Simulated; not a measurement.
Q: These are the eigenvalues of the occupied orbitals of an atom or ion with whole-number occupations (hartree). Calculated with a radial shooting solver on a logarithmic mesh with Libxc functionals: Dirac Kohn-Sham, relativistic LDA (MacDonald-Vosko exchange, VWN5 correlation), spin-unpolarised, spherical densities, finite nucleus; Fermi nuclear charge, rms radius of each element as measured or else 0.836 A^(1/3) + 0.57 fm.

orbital  eigenvalue
1s1/2     -5876.960
2s1/2     -1165.586
2p1/2     -1131.814
2p3/2     -858.7292
3s1/2     -313.0460
3p1/2     -297.0743
3p3/2     -231.9168
3d3/2     -207.0402
3d5/2     -194.9540
4s1/2     -92.11561
4p1/2     -84.51900
4p3/2     -66.38855
4d3/2     -54.49816
4d5/2     -51.35883
4f5/2     -35.63288
4f7/2     -34.72981
5s1/2     -28.50407
5p1/2     -25.22698
5p3/2     -20.17910
5d3/2     -15.34093
5d5/2     -14.56988
6s1/2     -10.39516
6p1/2      -9.17448
5f5/2      -8.87018
5f7/2      -8.70844
6p3/2      -7.89318

Which element is it, and in what charge state? The configuration may be excited. Open shells, if any, fill j = l - 1/2 first.

A: Z = 105, dubnium, charge +12: Db12+ in [Rn] 5f7. The list shows which subshells hold electrons but not how many an open one holds; the 1s level, -5877 hartree, gives Z - s = 108.4 by -(Z - s)^2/2, which with screening and relativity narrows Z to a few neighbours, and the depths of the outer levels then fix element, charge and occupations together.

Timing: the run behind this took 0.16 s of wall time on one thread (processor not recorded).
